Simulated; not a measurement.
Reactions of CH$_{6}$OS$_{2}$Si (`OC([SiH3])(S)S`).

Isolated molecules relaxed with PBE0-D4/def2-TZVP; ΔE leaves out vibrations. CCSD(T)/CBS adds triple-zeta CCSD(T) − MP2 to the extrapolated MP2 energy (def2 sets, frozen cores). This one scheme is used for every species. For Se outer-core shells are correlated without core-valence functions, which leaves a few kJ/mol of doubt a bond. Scalar relativity is left out up to krypton. Each species was taken in one conformer, which may not be the lowest.

**Question.** Order these by ΔE at CCSD(T)/CBS, lowest first. (Estimate.)
A. `OC([SiH3])(S)S` + H₂ → `OC(S)S` + SiH₄
B. `OC([SiH3])(S)S` + `C=C[Si](O)(O)O` → `C=C[Si](O)(O)O[SiH3]` + `OC(S)S`
C. `OC([SiH3])(S)S` + H₂ → `OC([SiH3])S` + H₂S
D. `OC([SiH3])(S)S` + H₂Se → `OC(S)(S)[SeH]` + SiH₄
E. `OC([SiH3])(S)S` → `OC(S)S` + `[SiH2]`
F. `OC([SiH3])(S)S` + H–F → `OC(F)([SiH3])S` + H₂S
G. `OC([SiH3])(S)S` → `SCO[SiH2]S`
H. `OC([SiH3])(S)S` + `N=C(N)O` → `N=C(N)O[SiH3]` + `OC(S)S`

**Answer.** G (-225.3 kJ/mol), B (-125.0 kJ/mol), H (-102.7 kJ/mol), C (-62.6 kJ/mol), A (-42.0 kJ/mol), F (+4.2 kJ/mol), D (+30.3 kJ/mol), E (+214.0 kJ/mol).

Largest T1 diagnostic: 0.014, for `[SiH2]`.

Wall times of runs on species here: PBE0-D4/def2-TZVP vibrational analysis (13 runs), 0.15 s to 8.5 min each. They ran on 2 to 4 threads of various AMD EPYC, Arm Neoverse and Intel Xeon processors (where recorded). Some shared hosts; development build.
